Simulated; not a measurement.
Ar I, configuration [Ar] (the NIST ground configuration). All-electron calculation, non-relativistic Kohn-Sham, exchange-only B88, spin-polarised, spherical densities, point nucleus. Program: a radial shooting solver on a logarithmic mesh with Libxc functionals.

Normalised radial functions P(r) = r R(r), r in bohr:

r              3p
0.003546   0.0007
0.00403    0.0008
0.004544   0.0011
0.005123   0.0014
0.005776   0.0017
0.006512   0.0022
0.007402   0.0028
0.008345   0.0035
0.009409   0.0044
0.01061    0.0055
0.01196    0.0069
0.01349    0.0087
0.01533    0.0110
0.01728    0.0138
0.01949    0.0172
0.02197    0.0214
0.02477    0.0265
0.02815    0.0333
0.03174    0.0410
0.03579    0.0503
0.04036    0.0614
0.0455     0.0746
0.05171    0.0913
0.05831    0.1096
0.06574    0.1306
0.07412    0.1545
0.08357    0.1810
0.09498    0.2120
0.1071     0.2431
0.1207     0.2750
0.1361     0.3066
0.1535     0.3360
0.1731     0.3612
0.1967     0.3802
0.2218     0.3876
0.2501     0.3816
0.2819     0.3592
0.3179     0.3177
0.3613     0.2505
0.4074     0.1655
0.4593     0.0605
0.5179    -0.0614
0.5839    -0.1951
0.6636    -0.3428
0.7482    -0.4773
0.8436    -0.5993
0.9512    -0.7003
1.072     -0.7724
1.219     -0.8111
1.374     -0.8102
1.55      -0.7760
1.747     -0.7145
1.97      -0.6333
2.221     -0.5408
2.524     -0.4385
2.846     -0.3462
3.209     -0.2624
3.618     -0.1905
4.079     -0.1319
4.636     -0.0842
5.228     -0.0521
5.894     -0.0302

3p: eigenvalue -9.300 eV, 1 radial node at r = 0.488 bohr, <r> = 1.68 bohr, 90 % of the charge inside 2.68 bohr.

Timing: the calculation behind this needed 0.11 s on one thread (processor not recorded).
